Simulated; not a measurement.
Results of a calculation; reference values are marked as such.
Au2+, configuration [Kr] 4d10 4f14 5s2 5p5.75 5d9 6d0.25 (fractional occupations, a model configuration). Code: a radial shooting solver on a logarithmic mesh with Libxc functionals. Model: scalar-relativistic Kohn-Sham, LDA (Slater exchange, Perdew-Wang correlation), spin-unpolarised, spherical densities, finite nucleus; Fermi nuclear charge, rms radius 5.4371 fm.

Normalised radial functions P(r) = r R(r), r in bohr:

```
   r/bohr * 4d, o 6d (the largest magnitude, 1.64, reaches the edge; | marks zero, & curves that meet)
0.0008743                             &
 0.001026                             &
 0.001204                             &
 0.001413                             &
 0.001658                             &
 0.001961                             &
 0.002302                             &
 0.002701                             &
  0.00317                             &
  0.00372                             &
 0.004365                             &
 0.005123                             &
 0.006011                             &
 0.007055                             &
 0.008279                             &
 0.009715                             &
   0.0114                             &
  0.01349                             &
  0.01583                             o*
  0.01857                             o*
  0.02179                             o*
  0.02558                             o *
  0.03001                             o  *
  0.03522                             o   *
  0.04133                             o    *
  0.04851                             |o     *
  0.05692                             |o       *
   0.0668                             |o          *
  0.07839                             |o            *
  0.09199                             |o             *
   0.1088                             |o              *
   0.1277                             |o             *
   0.1499                             |o          *
   0.1759                             o     *
   0.2064                            *o
   0.2422                   *        o|
   0.2842           *               o |
   0.3335     *                     o |
   0.3914  *                        o |
   0.4593   *                        o|
    0.539      *                      o
   0.6325            *                |o
   0.7422                 *           | o
    0.878                      *      |  o
     1.03                         *   |   o
    1.209                           * |   o
    1.419                            *|  o
    1.665                             *o
    1.954                            o*
    2.293                          o  *
    2.691                        o    *
    3.158                      o      *
    3.706                     o       *
    4.349                     o       *
    5.103                     o       *
    6.037                      o      *
    7.085                        o    *
    8.314                          o  *
    9.756                           o *
    11.45                            o*
    13.44                             &
    15.77                             &
```

4d: eigenvalue -350.47 eV, 1 radial node at r = 0.201 bohr, <r> = 0.459 bohr, 90 % of the charge inside 0.684 bohr. 6d: eigenvalue -7.932 eV, 3 radial nodes at r = 0.192, 0.552, 1.86 bohr, <r> = 4.92 bohr, 90 % of the charge inside 7.16 bohr.

The calculation behind this took 0.16 s of wall time on one thread (processor not recorded).
